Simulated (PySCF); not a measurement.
Two species compared at the same levels of theory.

First species: C2H12Si4.
Atom-mapped SMILES: `[CH3:1][Si@@H:2]1[SiH2:3][CH2:4][Si@H:5]1[SiH3:6]` (hydrogens: H7, H8, H9 on C1; H10 on Si2; H11, H12 on Si3; H13, H14 on C4; H15 on Si5; H16, H17, H18 on Si6)

Second species: C₄H₁₁FSi₂.
Numbering: `[F:1][CH2:2]/[C:3](=[CH:4]\[SiH3:5])[CH2:6][SiH3:7]` (hydrogens: H8, H9 on C2; H10 on C4; H11, H12, H13 on Si5; H14, H15 on C6; H16, H17, H18 on Si7)

Levels: wB97X-D/def2-SVPD for dipole moment, HOMO energy, LUMO energy, HOMO–LUMO gap, static isotropic polarisability and electronic spatial extent ⟨r²⟩ about the centre of nuclear charge; TDDFT wB97X-D/def2-SVPD for lowest singlet excitation; TDA wB97X-D/def2-SVPD for lowest triplet excitation (Tamm–Dancoff); GFN2-xTB for rotational constant A and rotational constant C. Geometries: GFN2-xTB. Each structure is a single optimised conformer of the isolated species, non-relativistic unless stated; the electronic structure was computed with PySCF and density fitting.

Dipoles, sizes and rotational constants follow the conformer. The torsions of the flexible species, by atom-mapped SMILES:
- `[F:1][CH2:2]/[C:3](=[CH:4]\[SiH3:5])[CH2:6][SiH3:7]`: F1–C2–C3–C4 28°, C2–C3–C6–Si7 89°

```
                                                         property    column X    column Y
                                                    dipole moment      2.64 D      0.74 D
                                                      HOMO energy    -9.01 eV    -9.00 eV
                                                      LUMO energy     1.12 eV     0.87 eV
                                                    HOMO–LUMO gap    10.13 eV     9.87 eV
                                        lowest singlet excitation     6.15 eV     5.38 eV
                         lowest triplet excitation (Tamm–Dancoff)     4.03 eV     4.81 eV
                                  static isotropic polarisability    104.7 au    140.9 au
electronic spatial extent ⟨r²⟩ about the centre of nuclear charge  1537 bohr²  1748 bohr²
                                            rotational constant A   2.797 GHz   2.016 GHz
                                            rotational constant C   0.784 GHz   0.704 GHz
```

Question: Which column belongs to which species?

Answer: Column X is the second species and column Y the first. The first has 18 atoms and 80 electrons, the second 18 and 72.

Question: How does each property change from the first species to the second?

Answer: dipole moment +1.90 D; HOMO energy -0.01 eV; LUMO energy +0.25 eV; HOMO–LUMO gap +0.26 eV; lowest singlet excitation +0.77 eV; lowest triplet excitation (Tamm–Dancoff) -0.78 eV; static isotropic polarisability -36.2 au; electronic spatial extent ⟨r²⟩ about the centre of nuclear charge -211 bohr²; rotational constant A +0.781 GHz; rotational constant C +0.080 GHz.

On the first: The 8 singlets span 5.38 to 6.94 eV, and their oscillator strengths add up to 0.39. No computed singlet falls in the visible range (750 to 380 nm, 1.65 to 3.26 eV); S1 lies 2.12 eV above its blue end.

On the second: The polarisability is 15.52 Å³ as a volume (1 au = 0.148185 Å³), or 1.45 au for each of the 72 electrons. S1 lies 3.98 eV below the HOMO–LUMO gap; its leading configuration is HOMO→LUMO, weight 0.96.

Of two timed runs behind this (TDDFT wB97X-D/def2-SVPD; inputs of 18 atoms), the shorter took 63 s of wall time and the longer 2 min, on one thread of Intel Xeon Platinum 8488C or Intel Xeon at 2.5 GHz. The hosts were shared with other jobs.
